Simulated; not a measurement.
Results of a calculation; reference values are marked as such.
Question: The hassium ion Hs2+, configuration [Rn] 5f14 6d5 7s0.5 7p0.5 (fractional occupations, a model configuration). Level of theory: scalar-relativistic Kohn-Sham, exchange-only LDA, spin-polarised, spherical densities, point nucleus; open shells are filled with parallel spins first (spin-orbit coupling, left out, can overturn this in heavy ions) (a radial shooting solver on a logarithmic mesh with Libxc functionals). Some entries of the table are withheld. Estimate them.

orbital,occ.,eigenvalue (hartree),<r> (bohr)
1s up,1,-6432.941,0.01045
1s down,1,-6432.941,0.01045
2s up,1,-1287.037,0.04389
2s down,1,-1287.031,0.04389
2p up,3,-986.1678,0.04360
2p down,3,-986.1628,0.04360
3s up,1,-341.5037,0.1143
3s down,1,-341.5013,0.1143
3p up,3,-260.9393,0.1232
3p down,3,-260.9369,0.1232
3d up,5,-209.3194,0.1133
3d down,5,-209.3156,0.1133
4s up,1,-95.76075,0.2443
4s down,1,-95.75611,0.2443
4p up,3,-69.71258,0.2722
4p down,3,-69.70801,0.2722
4d up,5,-50.06384,0.2810
4d down,5,-50.05862,0.2810
4f up,7,-31.24347,0.2680
4f down,7,-31.23861,0.2680
5s up,1,-24.28956,0.4857
5s down,1,-24.27955,0.4857
5p up,3,-15.71371,0.5601
5p down,3,-15.70407,0.5601
5d up,5,-8.69471,0.6373
5d down,5,-8.68327,0.6368
6s up,1,-4.60248,1.024
6s down,1,-4.54657,1.016
6p up,3,-2.46598,1.294
6p down,3,-2.36000,1.275
5f up,7,-2.27289,(1)
5f down,7,-2.24477,(2)
7s up,0.5,-0.92795,2.460
6d up,5,-0.89306,1.890
7s down,0,-0.74083,2.506
6d down,0,-0.72417,1.860
7p up,0.5,-0.54472,3.307
7p down,0,-0.39543,3.650

Answer: 
(1) 5f up <r> (bohr): 0.8052
(2) 5f down <r> (bohr): 0.7974

The calculation behind this took 0.37 s (wall time) on one thread (processor not recorded).
